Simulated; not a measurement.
Values are calculated unless marked as measured or tabulated.
Ionisation of At, [Hg] 6p5, to At+, [Hg] 6p4, under several functionals. Dirac Kohn-Sham, spin-unpolarised, spherical densities, finite nucleus; open shells fill j = l - 1/2 first; a radial shooting solver on a logarithmic mesh with Libxc functionals.

functional         E(At) (hartree)  Exc (hartree)  IE (eV)  -e(HOMO) (eV)  <r> HOMO (bohr)  IE error (eV)
SOGGA                  -22912.9343      -408.9018    9.397          5.707            2.761         +0.080
exchange-only B88      -22916.0827      -412.0688    8.572          4.932            2.818         -0.746
exchange-only LDA      -22898.5935      -394.4248    8.502          4.859            2.813         -0.816
PBEsol                 -22913.6025      -409.5735    9.486          5.791            2.760         +0.169
XLYP                   -22921.8832      -417.9173    9.336          5.646            2.792         +0.018
Wu-Cohen GGA           -22918.1564      -414.1746    9.490          5.790            2.757         +0.173

NIST Atomic Spectra Database: 9.318 eV (measured). Closest: XLYP. The Delta-SCF values span 0.99 eV, the total energies 23.29 hartree. The highest occupied level is 6p3/2. Spin polarisation and multiplet splitting are left out, so open shells lie too high by an amount that depends on their filling.

Beside tabulated values, note that spin-unpolarised runs miss the spin-polarisation part of the exchange energy of open shells.

Run times: 12 timed runs behind this took 0.15 to 0.21 s of wall time each (median 0.18 s), on one thread (processor not recorded).
